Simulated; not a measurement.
Reactions of `OC[CH2][SnH3]`.

Program: an electronic-structure code. Geometries: PBE0-D4/def2-TZVP. ΔE: electronic, gas phase. CBS: MP2 limit from def2 TZ/QZ plus the TZ coupled-cluster correction, frozen cores. This one scheme is used for every species. Functionals use def2-TZVPP. B3LYP here is the variant with VWN-RPA as its local correlation; programs differ in this. Elements past krypton have def2 core potentials. For As, Ge, Se, Sn outer-core shells are correlated without core-valence functions, which leaves a few kJ/mol of doubt a bond. Scalar relativity is left out up to krypton. Each species was taken in one conformer, which may not be the lowest.

| reaction | B2PLYP (kJ/mol) | B3LYP-D4 (kJ/mol) | r2SCAN-D4 (kJ/mol) | PBE0-D4 (kJ/mol) |
| --- | --- | --- | --- | --- |
| `OC[CH2][SnH3]` + `NCF` → `FC[NH][SnH3]` + `CCO` | -17 | -18 | -16 | -12 |
| `OC[CH2][SnH3]` + `O[SiH2]C=S` → `S=C[SiH2][SnH3]` + `OCCO` | 126 | 118 | 119 | 109 |
| `OC[CH2][SnH3]` + `N=C(O)CO` → `N=C(O)[CH2][SnH3]` + `OCCO` | -24 | -25 | -26 | -25 |
| `OC[CH2][SnH3]` + H₂Se → `[SeH][SnH3]` + `CCO` | -103 | -104 | -104 | -104 |
| `OC[CH2][SnH3]` + `CCC` → `C[CH](C)[SnH3]` + `CCO` | 8 | 5 | 6 | 6 |
| `OC[CH2][SnH3]` + `O[SiH3]` → `[SiH3][O][SnH3]` + `CCO` | -62 | -62 | -60 | -53 |
| `OC[CH2][SnH3]` + `OC(F)(F)F` → `FC(F)(F)[O][SnH3]` + `CCO` | -69 | -71 | -69 | -59 |
| `OC[CH2][SnH3]` + `N[SiH](O)F` → `N[SiH](F)[O][SnH3]` + `CCO` | -65 | -67 | -65 | -57 |
| `OC[CH2][SnH3]` + `[AsH3]` → `OCC[AsH2]` + `[SnH4]` | 11 | 9 | 10 | 9 |
| `OC[CH2][SnH3]` + `[SiH3][AlH][GeH3]` → `[SiH3][AlH][SnH3]` + `OC[CH2][GeH3]` | -22 | -21 | -22 | -23 |

(1) Give the CCSD(T)/CBS values in the same order. (Estimate.)

Largest T1 diagnostic: 0.015, for `S=C[SiH2][SnH3]`.

Results:

(1) Computed: -14, 130, -23, -99, 5, -57, -63, -61, 16, -22 kJ/mol.

Wall-clock times of runs on species here (3 to 14 atoms): PBE0-D4/def2-TZVPP single point (25 runs), 0.35 to 13 s each; PBE0-D4/def2-TZVP vibrational analysis (18 runs), 4.5 s to 7.1 min each. They ran on 2 to 4 threads of various AMD EPYC, Arm Neoverse and Intel Xeon processors (where recorded). Some hosts were shared with other jobs. The program was a development build.
